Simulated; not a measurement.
All-electron atom: Ac3+ in [Xe] 4f14 5d9 6s2 6p6 7s1 (not the ground configuration). Calculated with a radial shooting solver on a logarithmic mesh with Libxc functionals: scalar-relativistic Kohn-Sham, LDA (Slater exchange, Perdew-Wang correlation), spin-polarised, spherical densities, finite nucleus; open shells are filled with parallel spins first (spin-orbit coupling, left out, can overturn this in heavy ions); Fermi nuclear charge, rms radius 5.6697 fm.

Unscreened Slater integrals over Kohn-Sham orbitals (hartree). They are taken over the spin-up orbitals.

integral,value
"F0(7s,7s)",0.27039
"F0(7s,6p)",0.32153
"G1(7s,6p)",0.036897
"F0(7s,6s)",0.33068
"G0(7s,6s)",0.017739
"F0(7s,5d)",0.34838
"G2(7s,5d)",0.016712
"F0(6p,6p)",0.48523
"F2(6p,6p)",0.26634
"F0(6p,6s)",0.52479
"G1(6p,6s)",0.33188
"F0(6p,5d)",0.58789
"F2(6p,5d)",0.20304
"G1(6p,5d)",0.063082
"G3(6p,5d)",0.059967
"F0(6s,6s)",0.58149
"F0(6s,5d)",0.68134
"G2(6s,5d)",0.12304
"F0(5d,5d)",0.94888
"F2(5d,5d)",0.50386
"F4(5d,5d)",0.34278

Derived for the open shells (J is the average intra-shell exchange parameter used in DFT+U). 5d: Racah B = F2/49 - 5 F4/441 = 0.006396 hartree, C = 35 F4/441 = 0.02721 hartree, C/B = 4.25, F4/F2 = 0.680, J = (F2 + F4)/14 = 0.06047 hartree.

Run time: the calculation behind this took 0.39 s on one thread (processor not recorded).
